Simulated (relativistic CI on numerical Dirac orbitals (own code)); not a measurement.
## Sensitivity of the levels of Fm²⁴⁺ to α and to the nuclear radius

These numbers are calculated, not measured: Dirac-Coulomb-Breit CI, separate exchange-only KLI orbitals for each configuration, derivatives by finite differences, unscaled Slater integrals, QED left out (own radial code, finite nucleus).

Configurations in the expansion (outside the closed core [Kr] 4d10 4f14): 5s2.5p6.5d8, 5s2.5p6.5d7.5f, 5s2.5p5.5d9, 5s2.5p6.5d7.6s, 5s2.5p4.5d10, 5s.5p6.5d9, 5s2.5p6.5d7.6p, 5s2.5p6.5d6.6s2. Levels of other configurations are missing.

With x = (α/α₀)² − 1 an excitation energy changes as ω = ω₀ + qx; K = 2q/ω₀ is the relative enhancement. Terms are leading LS components, so labels can repeat. The field-shift factor is F = δν/δ⟨r²⟩ for the transition from the lowest level.

Lowest level 5s2.5p6.5d8 3F_4.

```
               Level  ω₀ (cm⁻¹)  q (cm⁻¹)         K  F (GHz/fm²)
    5s2.5p6.5d8 1D_2      16945    -952.9    -0.112         1.14
    5s2.5p6.5d8 3P_0      56549      2877     0.102          4.3
    5s2.5p6.5d8 3F_3     133459    139400      2.09         25.6
    5s2.5p6.5d8 3P_2     152609    140400      1.84         27.1
    5s2.5p6.5d8 3P_1     161484    139900      1.73         28.7
    5s2.5p6.5d8 1G_4     167242    137600      1.65         27.6
    5s2.5p6.5d8 3F_2     282623    279700      1.98         51.2
    5s2.5p6.5d8 1S_0     333604    279100      1.67         53.4
   5s2.5p5.5d9 1D°_2    1137934    157900     0.277          103
   5s2.5p5.5d9 3F°_4    1140244    171500     0.301          103
   5s2.5p5.5d9 3D°_3    1143583    119300     0.209          101
5s2.5p6.5d7.5f 3G°_4    1169090     -4173  -0.00714         97.5
5s2.5p6.5d7.5f 5G°_5    1171099     -3782  -0.00646         98.5
5s2.5p6.5d7.5f 3P°_2    1179795     -8055   -0.0137         98.5
 5s2.5p6.5d7.6s 5F_5    1182888   -717000     -1.21         3050
5s2.5p6.5d7.5f 5G°_6    1183150     718.4   0.00121          100
5s2.5p6.5d7.5f 3D°_1    1184388     57910    0.0978          100
5s2.5p6.5d7.5f 3F°_2    1189856     -3601  -0.00605         99.1
5s2.5p6.5d7.5f 3F°_3    1189922     19410    0.0326          101
5s2.5p6.5d7.5f 3I°_7    1191280     -9686   -0.0163         98.6
5s2.5p6.5d7.5f 3G°_4    1199873     -6559   -0.0109         99.6
 5s2.5p6.5d7.6s 3F_4    1200669   -705400     -1.18         3000
5s2.5p6.5d7.5f 3F°_3    1205154     -4905  -0.00814          100
```

At this charge energies of transitions that change n are usually good to better than 1 %, and those within a shell (Δn = 0) to a few per cent. Terms inside the open d or f shell come out 10 to 20 % too wide with unscaled integrals.
